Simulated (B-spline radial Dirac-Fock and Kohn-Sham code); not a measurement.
# Auger decay of the M2 hole in Fl

System: atomic flerovium in the configuration [Rn] 5f14 6d10 7s2 7p2 (predicted ground configuration).

Input file task.json (cfg lists n, l and occupation; rrms is the nuclear radius in fm):

```json
{"items": [{
  "Z": 114,
  "q": 0,
  "cfg": [[1, 0, 2], [2, 0, 2], [2, 1, 6], [3, 0, 2], [3, 1, 6], [3, 2, 10], [4, 0, 2], [4, 1, 6], [4, 2, 10], [4, 3, 14], [5, 0, 2], [5, 1, 6], [5, 2, 10], [5, 3, 14], [6, 0, 2], [6, 1, 6], [6, 2, 10], [7, 0, 2], [7, 1, 2]],
  "A": 290,
  "rrms": 6.1036,
  "do": ["binding", "quiet", "decay"],
  "holes": ["K", "L1", "L2", "L3", "M1", "M2", "M3", "M4", "M5", "N1", "N2", "N3", "N4", "N5", "N6", "N7"]
}]}
```

Command: `python xray_run.py task.json out`

These are calculated numbers from a radial finite-basis atomic code; the model is independent-particle radiative and Coulomb Auger rates from relativistic LDA hole-state orbitals, with Dirac-Fock energies. Kinetic energies are configuration averages from the vacuum level; the two-hole energies are estimated from single-hole states.

```tsv
transition	kinetic energy (eV)	width (meV)	share (%)
M2-M4N1	354.7	807	4.7
M2-M4N2	612.9	901	5.3
M2-M5N2	1091.2	1000	5.9
M2-M3N6	1701.1	400	2.3
M2-M4N4	1858.5	288	1.7
M2-M4N5	1990.9	838	4.9
M2-M4N6	2516.9	2380	14.0
M2-M4N7	2553.5	3830	22.5
M2-M4O6	3572.4	364	2.1
M2-M4O7	3579.6	609	3.6
```

Coster-Kronig rates are the weakest part of this model and often come out 1.5 to 2.5 times too large. The listed channels hold 67 % of the non-radiative rate. Summed by principal shells, of 17.0 eV in all: MMN 71.2 %, MMO 14.0 %, MNN 8.7 %, MNO 3.5 %, MMP 1.4 %, MNP 0.5 %.
